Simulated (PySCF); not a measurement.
C₂H₄Cl, doublet, geometry from GFN2-xTB. Base run: DF-HF/6-311++G** in PySCF.

Here is a job for PySCF.
```python
from pyscf import gto, scf
import numpy

mol = gto.M(
    atom='''
C     0.046773    0.704712   -0.204543
C     1.515152    0.668228   -0.062843
Cl   -0.860444   -0.685773    0.147169
H    -0.450456    1.441492   -0.808442
H     1.902369    1.683393    0.001158
H     1.804676    0.114343    0.829105
H     1.999405    0.181265   -0.919381
''',
    basis='6-311++g**',
    charge=0,
    spin=1,
    verbose=4,
)
print('smallest overlap eigenvalue', numpy.linalg.eigvalsh(mol.intor('int1e_ovlp'))[0])

mf = scf.UHF(mol)
mf = mf.density_fit(auxbasis='def2-universal-jkfit')
mf.kernel()
mf.analyze()
```

The base run was repeated with changes; each row names its change, and settings that it needs were set with it.

```tsv
change	ΔE vs base (µEh)	basis functions	orbitals kept	dipole (D)	SCF cycles	outcome
base	0.0	102	102	1.81	12	converged
remove_linear_dep_ threshold = 1e-8	0.0	102	102	1.81	12	converged
remove_linear_dep_ threshold = 1e-4	0.0	102	102	1.81	12	converged
remove_linear_dep_ threshold = 1e-5	0.0	102	102	1.81	12	converged
uncontracted = on (with basis='unc-6-311++g**')	-2819	154	154	1.80	12	converged
remove_linear_dep_ threshold = 1e-6	0.0	102	102	1.81	12	converged
cart = on	-637	105	105	1.80	12	converged
remove_linear_dep_ threshold = 1e-3	-	102	-	-	50	not converged
remove_linear_dep_ threshold = 1e-2	-	102	-	-	50	not converged
```

Open shells are given as the SCF converged; they aren't shown to be the lowest states, and a large step between rows can be another state.
